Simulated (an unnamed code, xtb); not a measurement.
One start relaxed at several levels (xtb for GFN2-xTB, else the unnamed code in def2-TZVP; the unnamed code runs restricted): C6H4, drawn as [CH]C=C=CC#C.

```xyz
10

C     -0.6861    -1.2363     1.0844
C     -0.0850    -0.6756     2.3232
C      1.1230     2.1642    -1.3316
C      0.4178     1.1889    -1.2617
C     -0.4221     0.0276    -1.1794
C     -0.5542    -0.6044    -0.0474
H     -1.2383    -2.1656     1.1225
H      0.6487    -1.3958     2.7409
H      1.7421     3.0204    -1.3927
H     -0.9459    -0.3234    -2.0580
```
Charge 0, spin multiplicity 1.

Bonds are judged by distance (1.2 times the sum of covalent radii, 1.32 for bridging hydrogen, 1.5 where pieces are held stiffly; atoms across a flat four-ring of two O, N, S or halogen bridges, and doubly bridged s-block atoms, are not joined).

```csv
level,first stationary point,lowering from it (kcal/mol),final structure,point group,C–C bonds (Å),C–H bonds (Å),lowest mode (cm⁻¹),"rough cost (core-s, shared machine)"
GFN2-xTB,minimum,0.0,C#CC=C1C=C1,Cs,1.201 to 1.448,1.049 to 1.082,115,-
PBE-D3(BJ),minimum,0.0,C#CC=C1C=C1,Cs,?,?,?,200
```

Estimate the withheld PBE-D3(BJ) entries.


- PBE-D3(BJ), C–C bonds (Å): 1.218 to 1.436
- PBE-D3(BJ), C–H bonds (Å): 1.070 to 1.093
- PBE-D3(BJ), lowest mode (cm⁻¹): 122

GFN2-xTB: Another start of this set ends 13.8 kcal/mol lower at this level (C#CC=C=C=C; Cs).
PBE-D3(BJ): Another start of this set ends 14.4 kcal/mol lower at this level (C#CC=C=C=C; Cs).
